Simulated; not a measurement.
A series at Ti: from `[CH3][Ti]([OH])([OH])[OH]`, ligands are replaced one by one, each step taking up HCl and setting free H₂O; n counts the steps. PBE0-D4/def2-TZVP geometries. Each molecule was computed in one conformer, which needn't be the lowest.

```csv
n,molecule,"zero-point energy, PBE0-D4/def2-TZVP (kJ/mol)"
0,`[CH3][Ti]([OH])([OH])[OH]`,190.4
1,`[CH3][Ti]([OH])([OH])[Cl]`,?
2,`[CH3][Ti]([OH])([Cl])[Cl]`,131.2
3,`[CH3][Ti]([Cl])([Cl])[Cl]`,102.2
```

**Question.** By hand: fit a straight line y = ȳ + b (n − n̄) to the 3 given rows and predict n = 1.

**Answer.** n̄ = 1.667, ȳ = 141.27; Σ(n − n̄)(y − ȳ) = -137.33, Σ(n − n̄)² = 4.667, so b = -29.43 kJ/mol a step. Prediction: 141.27 + (-29.43) × (-0.667) = 160.9 kJ/mol.

**Question.** By hand: compare with the computed value, 161.7 kJ/mol, and give the steps along the whole series.

**Answer.** The line misses by 0.8 kJ/mol (computed minus predicted). Steps: -28.7, -30.5, -29.0 kJ/mol.

The steps differ by at most 1.8 kJ/mol, 6 % of a mean step, so the ligands' effects nearly add and a line is close. The miss is 0.9 % of the series' range.

Wall-clock times of runs on species here (8 to 11 atoms): PBE0-D4/def2-TZVP relaxation (4 runs), 19 to 65 s each; PBE0-D4/def2-TZVP vibrational analysis (4 runs), 1.9 to 2.8 min each. They ran on 4 threads of various AMD EPYC, Arm Neoverse and Intel Xeon processors (where recorded). Some hosts were shared, so the times are rough. The program was a development build.
